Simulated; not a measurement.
All-electron atom: Yb in [Xe] 4f14 6s2. Method: scalar-relativistic Kohn-Sham, PBE, spin-polarised, spherical densities, finite nucleus; Fermi nuclear charge, rms radius 5.3108 fm; computed with a radial shooting solver on a logarithmic mesh with Libxc functionals.

Normalised radial functions P(r) = r R(r), r in bohr:

```
   r/bohr * 5s, o 6s, + 4f (the largest magnitude, 1.15, reaches the edge; | marks zero, & curves that meet)
0.0007172                             &*
0.0009797                             &*
 0.001338                             & *
 0.001829                             +o*
 0.002498                             +o*
 0.003386                             +o *
 0.004625                             +o *
 0.006319                             +o  *
 0.008633                             +o  *
  0.01179                             +o  *
  0.01611                             +o *
  0.02201                             &*
  0.03007                           *o+
  0.04108                        *   o+
  0.05568                       *   o |+
  0.07606                         *  o|+
   0.1039                             |o*+
    0.142                             | o   + *
   0.1939                             | o    *    +
   0.2649                          * o|                  +
    0.362                *         o  |                        +
   0.4945                     *     o |                          +
   0.6756                             |  o     *              +
   0.9156                             |     o            +   *
    1.251                             |  o         +          *
    1.709                         o   |      +      *
    2.334                   o         |   +*
    3.189                o            |*+
    4.357                  o          *+
    5.952                      o      &
    8.132                          o  &
    11.11                            o&
```

5s: eigenvalue -54.909 eV, 4 radial nodes at r = 0.0236, 0.0939, 0.245, 0.578 bohr, <r> = 1.21 bohr, 90 % of the charge inside 1.75 bohr. 6s: eigenvalue -3.920 eV, 5 radial nodes at r = 0.0236, 0.0938, 0.243, 0.566, 1.47 bohr, <r> = 3.93 bohr, 90 % of the charge inside 5.87 bohr. 4f: eigenvalue -3.021 eV, 0 radial nodes, <r> = 0.791 bohr, 90 % of the charge inside 1.39 bohr.

The calculation behind this needed 0.73 s on one thread (processor not recorded).
